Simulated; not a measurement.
Program: an electronic-structure code. Geometries: PBE0-D4/def2-TZVP. ΔE: electronic, gas phase. CCSD(T)/CBS adds triple-zeta CCSD(T) − MP2 to the extrapolated MP2 energy (def2 sets, frozen cores). Functionals use def2-TZVPP. B3LYP here is the variant with VWN-RPA as its local correlation; programs differ in this. HSE06 is defined as in plane-wave codes. One conformer a species, not always the lowest.

`C=CCCC=C` + `CB(Cl)Cl` → `C=CCB(Cl)Cl` + `C=CCC`  (formal exchange of groups at a C–C bond)

```tsv
level	ΔE (kJ/mol)	difference from CCSD(T)/CBS
LDA (SPW92)	8.9	1.6
r2SCAN-D4	7.3	0.0
B3LYP-D4	6.5	-0.8
r2SCANh-D4	7.5	0.2
HSE06-D4	6.9	-0.4
PBE	6.4	-0.9
BHLYP	7.9	0.6
CCSD(T)/def2-SVP	4.5	-2.8
SCS-MP2/def2-TZVPP	6.1	-1.2
MP2/CBS(def2)	7.0	-0.3
CCSD(T)/CBS	7.3	0
```

(1) What do rigid-rotor, harmonic-oscillator terms from PBE0-D4/def2-TZVP frequencies (298.15 K, 1 bar) make of the CCSD(T)/CBS value? (Best estimate.)

Largest T1 diagnostic among the species: 0.011.

## Answers

(1) The calculation gave: ΔZPE = +1.8 kJ/mol, ΔH = +8.9 kJ/mol, ΔS = -5 J/(mol·K), ΔG = +10.2 kJ/mol. Modes under 50 cm⁻¹ make the entropy rough.

Leaving LDA and LC-ωPBE aside and taking each functional with its dispersion term where it has one, the values, not all of them listed here, spread over 2.6 kJ/mol, from revPBE-D4 to ωB97M-V.

CCSD(T)/CBS has its own doubt, a few kJ/mol and more with outer-core shells, so smaller differences from it don't rank the levels.

Wall-clock times of runs on species here: PBE0-D4/def2-TZVP vibrational analysis (4 runs), 52 s to 3.2 min each. They ran on 2 to 4 threads of various AMD EPYC and Arm Neoverse processors (where recorded), plus one NVIDIA H100 GPU for one of the runs. Some shared hosts and GPUs; development build.
